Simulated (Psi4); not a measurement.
disiloxane (H6OSi2), singlet, at a GFN2-xTB geometry; Psi4 with CCSD/3-21G.

This input is right and runs as meant.

Input for Psi4:
```
memory 2 GB

molecule mol {
0 1
Si    1.585546   -0.294653    0.093054
O    -0.003746   -0.028984   -0.031880
Si   -1.584141    0.305515   -0.081085
H     1.996361   -0.923911   -1.160282
H     2.222422    1.006205    0.290415
H     1.777237   -1.176698    1.242699
H    -2.213758   -0.474707    0.982498
H    -2.047572   -0.094735   -1.407977
H    -1.724385    1.743647    0.140125
}

set {
  basis 3-21g
  reference rhf
}

energy('ccsd')
print_variables()
```

It converges to -653.04922 Eh.

Edit:
```diff
 0 1
-Si    1.585546   -0.294653    0.093054
-O    -0.003746   -0.028984   -0.031880
-Si   -1.584141    0.305515   -0.081085
-H     1.996361   -0.923911   -1.160282
-H     2.222422    1.006205    0.290415
-H     1.777237   -1.176698    1.242699
-H    -2.213758   -0.474707    0.982498
-H    -2.047572   -0.094735   -1.407977
-H    -1.724385    1.743647    0.140125
+Si    1,58554558   -0.29465325    0.09305373
+O    -0.00374610   -0.02898376   -0.03187953
+Si   -1.58414102    0.30551525   -0.08108531
+H     1.99636140   -0.92391127   -1.16028168
+H     2.22242187    1.00620543    0.29041493
+H     1.77723671   -1.17669751    1.24269936
+H    -2.21375802   -0.47470673    0.98249776
+H    -2.04757203   -0.09473461   -1.40797725
+H    -1.72438507    1.74364671    0.14012516
 }
```

### Question
What does the program do after this edit?

### Answer
A coordinate of atom 1 has a decimal comma. The program stops before any SCF cycle: `qcelemental.exceptions.MoleculeFormatError: Unprocessable Molecule remnants under [psi4, xyz, xyz+, psi4+]:`.

Edit:
```diff
   reference rhf
+  docc [22, 1]
 }
```

### Question
Predict the outcome of the edited job.

### Answer
docc doesn't fit the electrons and irreps. The program stops before any SCF cycle: `Fatal Error: Input DOCC array has the wrong dimensions`.

Edit:
```diff
 set {
-  basis 3-21g
+  basis 3-2g1
   reference rhf
```

### Question
What does the program do after this edit?

### Answer
The basis name is misspelt as 3-2g1. The program stops before any SCF cycle: `psi4.driver.qcdb.exceptions.BasisSetNotFound: BasisSet::construct: Unable to find a basis set for atom 1 for key BASIS among:`.

Edit:
```diff
   reference rhf
+  max_iter df
 }
```

### Question
What happens when this is run?

### Answer
An option was typed that Psi4 doesn't have. The program stops before any SCF cycle: `Fatal Error: MAX_ITER is not a valid option.`.
